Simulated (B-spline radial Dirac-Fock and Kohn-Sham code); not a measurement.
**Compton profile of Am⁵⁰⁺**

System: americium as Am⁵⁰⁺, configuration [Kr] 4d9.

Method: the impulse approximation on relativistic Hartree-Fock (Dirac-Fock) wave functions, averaged over the configuration. Computed with a radial finite-basis atomic code. pz is in atomic units of momentum; subshell profiles are per electron, for a selection of subshells; open shells are spread over both j values by their weights.

```
  pz  J total   J 3s1/2   J 4p1/2   J 4p3/2   J 4d5/2
   0    1.730    0.0548    0.0619    0.0669    0.0498
0.67    1.725    0.0545    0.0619    0.0668    0.0498
0.92    1.720    0.0542    0.0618    0.0668    0.0498
 1.3    1.709    0.0535    0.0618    0.0667    0.0498
 1.7    1.694    0.0526    0.0615    0.0663    0.0498
 2.4    1.656    0.0504    0.0605    0.0649    0.0497
 3.3    1.588    0.0467    0.0577    0.0608    0.0494
 4.5    1.463    0.0408    0.0505    0.0511    0.0477
 6.2    1.238    0.0314    0.0354    0.0326    0.0414
 8.5   0.9263    0.0197    0.0164    0.0133    0.0268
  12   0.6013   0.00848   0.00585   0.00648   0.00851
  16   0.4112   0.00460   0.00529   0.00558   0.00307
  22   0.2477   0.00424   0.00253   0.00174   0.00271
  30   0.1301   0.00263  0.000494  0.000481   0.00137
  41  0.05997  0.000662  0.000322  0.000418  0.000335
```

J(0) = 1.730. The 4d5/2 subshell gives the largest part, 16 %.

Mean momentum ⟨p⟩ by subshell (a.u.): 1s1/2 119, 2s1/2 42.1, 2p1/2 54.5, 2p3/2 42.9, 3s1/2 21.0, 3p1/2 24.9, 3p3/2 21.5, 3d3/2 25.8, 3d5/2 24.8, 4s1/2 12.4, 4p1/2 13.9, 4p3/2 12.6, 4d3/2 14.3, 4d5/2 13.9.
